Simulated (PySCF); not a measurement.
The PySCF input, for disiloxane at a GFN2-xTB geometry with an almost straight Si–O–Si angle (the real molecule is clearly bent, which matters for the dipole moment):
```python
from pyscf import gto, scf, dft

mol = gto.Mole()
mol.atom = '''
    Si    1.58554558   -0.29465325    0.09305373
    O    -0.00374610   -0.02898376   -0.03187953
    Si   -1.58414102    0.30551525   -0.08108531
    H     1.99636140   -0.92391127   -1.16028168
    H     2.22242187    1.00620543    0.29041493
    H     1.77723671   -1.17669751    1.24269936
    H    -2.21375802   -0.47470673    0.98249776
    H    -2.04757203   -0.09473461   -1.40797725
    H    -1.72438507    1.74364671    0.14012516
'''
mol.basis = '6-31g**'
mol.verbose = 4
mol.build()

mf = dft.RKS(mol)
mf.xc = 'pbe'
mf.grids.atom_grid = (99, 590)
mf.grids.prune = None
mf.kernel()
```

Task: What does this run give for the total energy, Mulliken (on the basis functions themselves) charges in atom order, dipole moment, nuclear repulsion energy, HOMO-LUMO gap?

Result: 
- total energy: -657.4215 Eh
- Mulliken (on the basis functions themselves) charges in atom order: Si1 0.51, O2 -0.51, Si3 0.51, H4 -0.08, H5 -0.08, H6 -0.08, H7 -0.08, H8 -0.08, H9 -0.08
- dipole moment: 0.06 D
- nuclear repulsion energy: 159.8780 Eh
- HOMO-LUMO gap: 6.25 eV
